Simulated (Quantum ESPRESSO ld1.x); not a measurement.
All-electron atom: Am in [Rn] 5f7 7s2 (the NIST ground configuration). Calculated with ld1.x of Quantum ESPRESSO 7.5: scalar-relativistic Kohn-Sham, LDA (Slater exchange, Perdew-Zunger correlation), spin-polarised, spherical densities, point nucleus; open shells are filled with parallel spins first.

Radial electron density D(r) = 4 pi r^2 rho(r):

| r (bohr) | D(r) (e/bohr) | spin D(r) |
|---|---|---|
| 0.001632 | 47.38 | 0.00000440 |
| 0.001915 | 56.44 | 0.00000500 |
| 0.002248 | 66.59 | 0.00000540 |
| 0.002638 | 77.70 | 0.00000550 |
| 0.00312 | 90.07 | 0.00000500 |
| 0.003662 | 102.1 | 0.00000350 |
| 0.004297 | 113.6 | 6.00e-07 |
| 0.005042 | 123.9 | -0.00000480 |
| 0.005917 | 132.1 | -0.0000140 |
| 0.006944 | 137.2 | -0.0000286 |
| 0.008149 | 138.7 | -0.0000513 |
| 0.00964 | 136.4 | -0.0000877 |
| 0.01131 | 131.3 | -0.000140 |
| 0.01327 | 125.3 | -0.000218 |
| 0.01558 | 121.4 | -0.000333 |
| 0.01828 | 122.7 | -0.000507 |
| 0.02145 | 131.3 | -0.000771 |
| 0.02518 | 147.0 | -0.00117 |
| 0.02978 | 167.3 | -0.00180 |
| 0.03495 | 183.1 | -0.00257 |
| 0.04101 | 188.5 | -0.00318 |
| 0.04813 | 180.6 | -0.00251 |
| 0.05648 | 164.2 | 0.00251 |
| 0.06628 | 151.0 | 0.0187 |
| 0.07778 | 151.7 | 0.0592 |
| 0.09201 | 167.4 | 0.150 |
| 0.108 | 181.5 | 0.311 |
| 0.1267 | 176.6 | 0.562 |
| 0.1487 | 150.5 | 0.895 |
| 0.1745 | 122.3 | 1.24 |
| 0.2048 | 114.1 | 1.48 |
| 0.2403 | 125.5 | 1.45 |
| 0.2843 | 133.0 | 1.04 |
| 0.3336 | 116.3 | 0.443 |
| 0.3915 | 83.62 | 0.00918 |
| 0.4594 | 56.75 | 0.190 |
| 0.5391 | 45.80 | 1.24 |
| 0.6326 | 43.28 | 2.96 |
| 0.7424 | 38.70 | 4.74 |
| 0.8782 | 29.89 | 5.93 |
| 1.031 | 21.82 | 6.05 |
| 1.209 | 16.32 | 5.30 |
| 1.419 | 12.49 | 4.05 |
| 1.665 | 9.074 | 2.73 |
| 1.954 | 5.933 | 1.64 |
| 2.294 | 3.508 | 0.907 |
| 2.713 | 1.956 | 0.455 |
| 3.184 | 1.206 | 0.223 |
| 3.736 | 0.8181 | 0.0968 |
| 4.385 | 0.5559 | 0.0291 |
| 5.146 | 0.3396 | -0.00148 |
| 6.038 | 0.1739 | -0.00937 |
| 7.086 | 0.07152 | -0.00713 |
| 8.382 | 0.02141 | -0.00315 |
| 9.837 | 0.005067 | -0.000981 |
| 11.54 | 0.0008733 | -0.000213 |
| 13.55 | 0.0001057 | -0.0000317 |

D(r) has 4 maxima, at r = 0.00802, 0.0404, 0.113, 0.278 bohr, and minima at 0.0163, 0.0712, 0.198 bohr, inside which lie 1.82, 10.78, 30.10 electrons.

The run behind this took 1.1 s on one thread of Intel Xeon at 2.6 GHz. The host was shared, so the time is rough.
